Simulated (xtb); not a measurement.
xtb input:

```bash
xtb mol.xyz --gfn 2 --ohess tight --chrg -1 --uhf 1
```
mol.xyz:
```
4

B     -0.00459336     0.00142468     0.01727989
H     -1.14398544    -0.11224046    -0.26564110
H      0.43681783    -0.53636863     0.95828866
H      0.67043500     0.65699546    -0.69044721
```

Task: Which total energy does the run end on?

Result: -2.81747 Eh (GFN2-xTB). The optimisation of the BH3⁻ radical anion stops at an essentially planar (D3h) structure with one imaginary frequency (733i cm⁻¹), so this is the energy of a saddle point at this level, not of a minimum.
